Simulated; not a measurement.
Problem. Ionisation ladder of neptunium, from Np66+ to Np87+. Each ion is in the ground configuration listed by NIST, and IE = E(next ion) - E(this ion). Method: scalar-relativistic Kohn-Sham, BLYP, spin-polarised, spherical densities, finite nucleus; open shells are filled with parallel spins first (spin-orbit coupling, left out, can overturn this in heavy ions); Fermi nuclear charge, rms radius 5.7436 fm; computed with a radial shooting solver on a logarithmic mesh with Libxc functionals.

species  configuration  IE, Delta-SCF (eV)  -e(HOMO) (eV)     HOMO  <r> HOMO (bohr)
Np66+         [Ar] 3d9              7864.6         7783.7  3d down            0.131
Np67+         [Ar] 3d8                   ?         7955.8  3d down            0.130
Np68+         [Ar] 3d7              8210.4         8128.8  3d down            0.130
Np69+         [Ar] 3d6              8384.1         8302.3  3d down            0.129
Np70+         [Ar] 3d5                   ?         8523.2    3d up            0.128
Np71+         [Ar] 3d4              8787.6         8702.6    3d up            0.127
Np72+         [Ar] 3d3              8968.3         8882.9    3d up            0.126
Np73+         [Ar] 3d2              9149.7         9063.9    3d up            0.126
Np74+         [Ar] 3d1              9331.4         9245.5    3d up            0.125
Np75+             [Ar]             10262.2        10189.1       3p            0.139
Np76+     [Ne] 3s2 3p5             10422.8        10350.1  3p down            0.139
Np77+     [Ne] 3s2 3p4             10580.9        10509.3  3p down            0.138
Np78+     [Ne] 3s2 3p3                   ?        10713.1    3p up            0.138
Np79+     [Ne] 3s2 3p2                   ?        10877.3    3p up            0.137
Np80+     [Ne] 3s2 3p1             11113.9        11039.8    3p up            0.137
Np81+         [Ne] 3s2             12364.9        12295.4       3s            0.135
Np82+         [Ne] 3s1             12547.3        12476.0    3s up            0.135
Np83+             [Ne]               26955          26752       2p           0.0517
Np84+     [He] 2s2 2p5               27391          27189  2p down           0.0515
Np85+     [He] 2s2 2p4               27819          27622  2p down           0.0513
Np86+     [He] 2s2 2p3               28396          28183    2p up           0.0509
Np87+     [He] 2s2 2p2               28843          28632    2p up           0.0507

Estimate the withheld Delta-SCF values.

Solution. Np67+: 8037.1 eV (NIST 7950); Np70+: 8607.8 eV (NIST 8480); Np78+: 10788.9 eV (NIST 10470); Np79+: 10952.9 eV (NIST 11730).

Cost: 23 timed runs behind this needed 0.08 to 0.15 s of wall time each (median 0.12 s), on one thread (processor not recorded).
